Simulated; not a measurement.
## Ligand exchange: C4H9F + C3H9BO → C4H10O + C3H8BF

Species: C4H9F `CC(C)CF`, singlet; C3H9BO `CCB(C)O`, singlet; C4H10O (2-methyl-1-propanol) `CC(C)CO`, singlet; C3H8BF `CCB(C)F`, singlet. The partners trade F for OH: C–F and B–OH bonds give way to C–OH and B–F.

Shapes, held fixed at every level: PBE0-D4/def2-TZVP. Flexible molecules stand in one conformer, not always the lowest. Programs: an electronic-structure code. Electronic energies: no zero-point or thermal term.

```tsv
level	kind	ΔE (kJ/mol)	less CCSD(T)/CBS estimate
HF/def2-TZVPP	Hartree–Fock	-7.2	-2.9
PBE-D4/def2-TZVPP	GGA	-1.7	+2.6
PBE0-D4/def2-TZVPP	global hybrid	-3.3	+1.0
wB97X-V/def2-TZVPP	range-separated hybrid	-3.2	+1.1
MP2/def2-TZVPP	perturbation theory	-5.3	-1.0
CCSD(T)/def2-TZVPP	coupled cluster or CI	-4.0	+0.3
CCSD/def2-TZVPP	coupled cluster or CI	-4.7	-0.4
CCSD(T)/CBS estimate	coupled cluster or CI	-4.3	0.0
```

The highest level, CCSD(T)/CBS estimate, gives ΔE = -4.3 kJ/mol; the levels span -7.2 to -1.7. The column of differences is taken from that level and isn't an error. No measured value is set beside it here. The CBS estimate extrapolates MP2 from def2-TZVPP and def2-QZVPP and adds CCSD(T) − MP2 in the triple-zeta set, cores frozen.

Time and hardware: 19 of the runs behind this (inputs of 13 to 15 atoms) needed 2 s to 6.7 min of wall time each (median 6.5 s), on 4 threads of various Arm Neoverse and Intel Xeon processors. The hosts were shared, so the times are rough. The program was a development build.
